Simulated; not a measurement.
```yaml
crystal:
  periodic: [false, false, false]
  atoms:
    - {symbol: C, position_ang: [0.574533, -1.271411, 1.347817]}
    - {symbol: C, position_ang: [-0.168233, -0.527158, 0.050616]}
    - {symbol: C, position_ang: [0.004493, 0.445254, -0.720276]}
    - {symbol: Zn, position_ang: [-0.204941, 2.270690, -1.607067]}
    - {symbol: Cl, position_ang: [-0.531021, 3.525172, -2.711765]}
    - {symbol: H, position_ang: [-0.112203, -1.147357, 2.305701]}
    - {symbol: H, position_ang: [-0.127428, -2.355448, 0.283848]}
    - {symbol: H, position_ang: [1.400448, -1.508480, 1.285417]}
basis:
  gaussian: {orbitals: def2-TZVPP}
magnetization: {spin_polarized: true, initial_magnetization: 6}
hamiltonian: {xc: {name: r2SCANh}, dispersion: d3bjatm}
accuracy: high
```

```sh
$ dft run in.yaml --threads 4 --pin off --events-out ev --progress --plain --max-ram 10444MiB
```

Shortened log:

```
Functional definition: r2SCANh
3989 factors; integrals over basis functions are off by at most 1.7e-7 eV
mean field evaluation 1: about -63994.0503 eV, gradient 1.2e2 eV
mean field evaluation 2: about -62376.0412 eV, gradient 4.1e2 eV
mean field evaluation 4: about -64033.1880 eV, gradient 6.9e1 eV
mean field evaluation 8: about -64080.0518 eV, gradient 1.0e1 eV
mean field evaluation 16: about -64081.1405 eV, gradient 5.8e-2 eV
mean field evaluation 32: about -64081.1406 eV, gradient 1.4e-5 eV
mean field -64081.14057683 eV, -2354.9384804414 hartree, gradient 4.4e-8 eV, S^2 12.021351; 0 other end points of the search recorded, 0 dependent functions left out
reference -64081.14058217 eV, -2354.9384806375 hartree; 37, 31 occupied and 204, 210 virtual orbitals, 3989 factors
Total energy: -64081.19466187 eV, -2354.9404680299 hartree
```

In this input the spin is set far too high for this molecule. The calculation finished and met its thresholds. The result belongs to that input, not to the molecule as meant.
